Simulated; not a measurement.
`C=CC=N` + `[SiH3][TeH]` → `N=C[Te][SiH3]` + ethylene  (substitution at a C–C bond)

Gas-phase electronic energies from the program, PBE0-D4/def2-TZVP geometries. CBS: MP2 limit from def2 TZ/QZ plus the TZ coupled-cluster correction, frozen cores. This one scheme is used for every species. DFT in def2-TZVPP. B3LYP here is the variant with VWN-RPA as its local correlation; programs differ in this. Elements past krypton have def2 core potentials. For Te outer-core shells are correlated without core-valence functions, which leaves a few kJ/mol of doubt a bond. One conformer a species, not always the lowest.

| level | ΔE (kJ/mol) | difference from CCSD(T)/CBS |
| --- | --- | --- |
| PBE-D4 | 2.8 | -6.8 |
| r2SCAN-D4 | 7.3 | -2.3 |
| PBE0-D4 | 12.8 | 3.2 |
| B3LYP-D4 | 7.9 | -1.7 |
| ωB97X-V | 18.8 | 9.2 |
| ωB97M-V | 16.9 | 7.3 |
| B2PLYP | 11.2 | 1.6 |
| PBE | 5.7 | -3.9 |
| r2SCAN | 8.0 | -1.6 |
| PBE0 | 15.6 | 6.0 |
| B3LYP | 12.9 | 3.3 |
| HF/def2-TZVPP | 32.4 | 22.8 |
| MP2/def2-TZVPP | 9.4 | -0.2 |
| SCS-MP2/def2-TZVPP | 12.3 | 2.7 |
| CCSD/def2-TZVPP | 18.0 | 8.4 |
| CCSD(T)/def2-TZVPP | 13.3 | 3.7 |
| HF/def2-QZVPP | 31.8 | 22.2 |
| MP2/def2-QZVPP | 7.0 | -2.6 |
| SCS-MP2/def2-QZVPP | 10.3 | 0.7 |
| HF/CBS(def2) | 31.7 | 22.1 |
| MP2/CBS(def2) | 5.7 | -3.9 |
| CCSD/CBS(def2) | 14.3 | 4.7 |
| CCSD(T)/CBS | 9.6 | 0 |

Largest T1 diagnostic among the species: 0.014.

From PBE to PBE0 (25 % exact exchange), in def2-TZVPP and without D4, ΔE moves by +9.8 kJ/mol. The D4 term adds −5.0 kJ/mol with B3LYP and −2.7 kJ/mol with PBE0; it sums over pairs of atoms, weighted by their polarisabilities, and B3LYP, whose exchange is more repulsive, gets the larger term. In def2-TZVPP, CCSD(T) changes the Hartree–Fock value by −19.1 kJ/mol (the triples alone add −4.7 kJ/mol) and MP2 changes it by −23.0 kJ/mol.

CCSD(T)/CBS has its own doubt, a few kJ/mol and more with outer-core shells, so smaller differences from it don't rank the levels.

Wall-clock times of runs on species here (6 to 9 atoms): PBE-D4/def2-TZVPP single point (4 runs), 0.65 to 2.6 s each on 2 to 4 threads; wB97X-V/def2-TZVPP single point (4 runs), 1.5 to 8.5 s each on 2 to 4 threads; wB97M-V/def2-TZVPP single point (4 runs), 2 to 11 s each on 2 to 4 threads; PBE0-D4/def2-TZVP vibrational analysis (3 runs), 12 to 99 s each on 2 threads. They ran on various AMD EPYC and Arm Neoverse processors (where recorded). Some hosts were shared, so the times are rough. The program was a development build.
